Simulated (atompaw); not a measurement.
## How hard is this terbium (Tb) PAW (atompaw) potential?

```
Element                 : terbium
Generator               : atompaw 4.2.0.5
Type                    : PAW
Functional              : PBEsol
Relativity              : scalar-relativistic
Frozen core             : [Kr] 4d10
Valence charge          : 19
Reference configuration : 4f9 5s2 5p6 5d0 6s2 6p0
Partial waves           : 5s (bound); 6s (bound); 5p (bound); 6p (bound, empty); 5d (bound, empty); 5d channel at 0.45 Ry; 4f (bound); 4f channel at 0.7 Ry
Local potential         : bessel scheme, radius 2.55 bohr
Core correction         : smooth core density matched at 1.80 bohr
Augmentation charge     : sinc compensation charge, radius 2.35 bohr; PAW radius 2.90 bohr; waves and projectors: bloechl
```

The pseudo-atom Hamiltonian at the reference potential is diagonalised in spherical Bessel functions j_l(qr) that vanish at 20 bohr, with q² up to the cutoff. All-electron valence levels (Ry): 5s -3.4929, 6s -0.2737, 5p -1.8269, 6p -0.0848, 5d -0.0970, 4f -0.2259.

Problem. How do the lowest levels (Ry) of each channel move with the cutoff, and are there ghosts?

Solution.

```
cutoff (Ry)     s #1     s #2     p #1     p #2    p #3     d #1    d #2     f #1  Σ f·Δε (mRy)
          8  -3.4477  -0.2692  -1.7433  -0.0740  0.0523  -0.0882  0.0543  -0.0808        1906.1
         10  -3.4767  -0.2725  -1.7887  -0.0791  0.0504  -0.0943  0.0536  -0.1502         944.7
         12  -3.4876  -0.2734  -1.8115  -0.0823  0.0492  -0.0963  0.0534  -0.1858         463.9
         15  -3.4913  -0.2736  -1.8237  -0.0843  0.0486  -0.0968  0.0533  -0.2095         169.7
         18  -3.4927  -0.2737  -1.8258  -0.0846  0.0484  -0.0969  0.0533  -0.2166          89.9
         21  -3.4928  -0.2737  -1.8266  -0.0847  0.0484  -0.0970  0.0533  -0.2207          48.4
         30  -3.4929  -0.2737  -1.8269  -0.0848  0.0484  -0.0970  0.0533  -0.2253           5.1
         35  -3.4929  -0.2737  -1.8269  -0.0848  0.0484  -0.0970  0.0533  -0.2258           1.1
         40  -3.4929  -0.2737  -1.8269  -0.0848  0.0484  -0.0970  0.0532  -0.2259           0.4
         45  -3.4929  -0.2737  -1.8269  -0.0848  0.0484  -0.0970  0.0532  -0.2259           0.0
         50  -3.4929  -0.2737  -1.8269  -0.0848  0.0484  -0.0970  0.0532  -0.2259           0.0
        400  -3.4929  -0.2737  -1.8269  -0.0848  0.0484  -0.0970  0.0532  -0.2259           0.0
```

Result: no extra level below or beside the all-electron valence levels (s, p, d, f tested); 10 mRy is reached at 30 Ry and 1 mRy at 40 Ry.

Time and hardware: the atompaw run behind this took 91 s of wall time on one thread (processor not recorded).
